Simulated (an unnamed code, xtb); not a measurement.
One start, two levels: [H5O4Si]+ (intended: SMILES O[Si](O)(O)[OH2+]), every atom displaced at random, sigma 0.30 A.

```xyz
10

O      0.6441     1.2359     0.5514
Si     0.4544     0.3726    -0.4630
O      0.9123    -0.8377    -1.4719
O     -1.5303     0.8653    -0.0953
O     -0.2302    -1.0859     0.9246
H      1.7653     1.3005     0.6892
H      0.4047    -0.3073    -1.6752
H     -1.3361     1.1750    -0.6777
H     -0.6687    -0.7539     1.4749
H     -0.4153    -1.9645     0.7430
```
Charge +1, spin multiplicity 1.

With GFN2-xTB in xtb the first stationary point (minimum) lies 375.9 kcal/mol below the start; the intended bonds are there; point group C1.

Problem. What does PBE0/def2-TZVP, restricted in the unnamed code give from the same start?

Solution. The same connectivity: the first stationary point (minimum) lies 418.6 kcal/mol below the start; the intended bonds are there; point group C1.
Bond lengths (Å): O1–Si2 1.589, O1–H6 0.961, Si2–O3 1.593, Si2–O4 1.590, Si2–O5 1.807, O3–H7 0.960, O4–H8 0.961, O5–H9 0.969, O5–H10 0.970; angles (°): Si2–O1–H6 125.1, O1–Si2–O3 120.1, O1–Si2–O4 112.8, O1–Si2–O5 104.0, O3–Si2–O4 117.8, O3–Si2–O5 94.1, O4–Si2–O5 102.8, Si2–O3–H7 125.1, Si2–O4–H8 123.6, Si2–O5–H9 122.7, Si2–O5–H10 118.7, H9–O5–H10 111.8.  Bonds are judged by distance (1.2 times the sum of covalent radii, 1.32 for bridging hydrogen, 1.5 where pieces are held stiffly; atoms across a flat four-ring of two O, N, S or halogen bridges, and doubly bridged s-block atoms, are not joined).
